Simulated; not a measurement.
Final energies of [C3H9OSi]+ in kcal/mol relative to the state "singlet", each level at its own relaxed geometry (unnamed code in def2-TZVP; open shells unrestricted; singlets unrestricted at PBE, unrestricted at r2SCAN, unrestricted at B3LYP (VWN5), unrestricted at PBE0). An optimiser finds the nearest stationary point, so a lower structure may exist.

The multiplicity alone is fixed; the levels may sit in different spatial states of the open shells.

The structure taken as zero, at PBE0/def2-TZVP:

```xyz
14

C      2.1783    -0.8553     0.0850
C      1.1122    -0.2060    -0.7484
O      0.4386     0.8211     0.0372
Si    -0.9950     1.1760     0.5400
C     -2.4977     0.2186     0.1923
H      2.7077    -1.5833    -0.5335
H      1.7552    -1.3852     0.9403
H      2.9014    -0.1203     0.4396
H      1.5295     0.3258    -1.6035
H      0.3654    -0.9203    -1.1009
H     -1.0081     2.4033     1.3460
H     -2.3080    -0.6772    -0.3998
H     -2.9689    -0.0599     1.1426
H     -3.2108     0.8628    -0.3370
```
Charge +1, spin multiplicity 1.

```csv
state,ends at PBE0 as,PBE,r2SCAN,B3LYP (VWN5),PBE0
singlet,bonds of the start (C1),0.0,0.0,0.0,0.0
triplet,bonds of the start (C1),65.7,67.3,73.0,(withheld)
```

### Question
Estimate the withheld PBE0 energies.

### Answer

- triplet, PBE0: 72.5
